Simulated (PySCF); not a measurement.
Positional isomers: butadiene amino+boryl. Gas-phase values, no solvent. One relaxed conformer stands for each flexible species; it need not be the lowest. Strings in code marks are SMILES.

Level of theory: PBE-D3(BJ)/def2-TZVP // PBE0-D4/def2-TZVP (PySCF 2.14.0). Excitations are Tamm–Dancoff values on a coarser integration grid. The basis has no diffuse functions, so Rydberg states are missing or too high.

```
species           brightest of the four lowest singlets (TDA) (eV)  HOMO–LUMO gap (eV)  S1 excitation (TDA) (eV)  S1 oscillator strength  HOMO (eV)
----------------  ------------------------------------------------  ------------------  ------------------------  ----------------------  ---------
`BC(=C)C(=C)N`                                                   –                2.22                      2.64                   0.041      -5.14
`N/C=C(\C=C)B`                                                5.16                3.29                      4.23                   0.103      -5.16
`B/C(C=C)=C\N`                                                5.15                2.55                      3.34                   0.063      -4.88
`B/C(N)=C/C=C`                                                3.40                2.08                      3.40                   0.325      -5.01
`C(/C=C(/N)B)=C`                                              3.12                1.93                      3.12                   0.219      -4.88
`B/C=C(/N)C=C`                                                4.36                3.02                      4.36                   0.234      -5.62
`C(=C)/C(N)=C/B`                                              5.15                2.73                      3.95                   0.289      -5.56
`C(=C/C=C\B)/N`                                               3.87                2.49                      3.87                   0.541      -5.09
```
